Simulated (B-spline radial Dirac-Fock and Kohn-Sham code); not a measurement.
**Neutral curium: differential elastic cross section for electrons at 106 keV**

Calculated with a radial finite-basis atomic code, using relativistic (Dirac) partial waves in the static field of the Dirac-Fock atom with Furness-McCarthy exchange, without polarisation or absorption potentials.

The run's input, task.json:

```json
{"items": [{
  "Z": 96,
  "q": 0,
  "cfg": [[1, 0, 2], [2, 0, 2], [2, 1, 6], [3, 0, 2], [3, 1, 6], [3, 2, 10], [4, 0, 2], [4, 1, 6], [4, 2, 10], [4, 3, 14], [5, 0, 2], [5, 1, 6], [5, 2, 10], [5, 3, 7], [6, 0, 2], [6, 1, 6], [6, 2, 1], [7, 0, 2]],
  "A": 247,
  "rrms": 5.8153,
  "do": "elastic",
  "energies": [[106000.0, 0]],
  "theta": [0, 10, 20, 30, 40, 50, 60, 70, 80, 90, 100, 110, 120, 130, 140, 150, 160, 170, 180]
}]}
```

Command: `python xray2_run.py task.json out`

```csv
θ (°),dσ/dΩ (a₀²/sr),Sherman function
0,1370,0.000
10,0.330,0.000
20,0.0311,0.005
30,0.00738,0.032
40,0.00274,0.064
50,0.00135,0.066
60,0.000813,0.015
70,0.000555,-0.080
80,0.000411,-0.200
90,0.000322,-0.323
100,0.000263,-0.430
110,0.000222,-0.508
120,0.000194,-0.545
130,0.000174,-0.539
140,0.000160,-0.490
150,0.000150,-0.403
160,0.000144,-0.285
170,0.000140,-0.148
180,0.000139,0.000
```

**Question.** What integrated cross sections go with this distribution?

**Answer.** The total elastic cross section is 1.08 a₀², the first transport cross section 0.00669 a₀² and the second, weighted with (3/2) sin²θ, 0.0140 a₀². The mean deflection is ⟨1 − cos θ⟩ = 0.00619, and 0.12 % of the collisions scatter beyond 90°.

Phase shifts modulo π (rad) for κ = −1 to −5: -1.345, 0.422, -0.241, -0.666, -0.972.
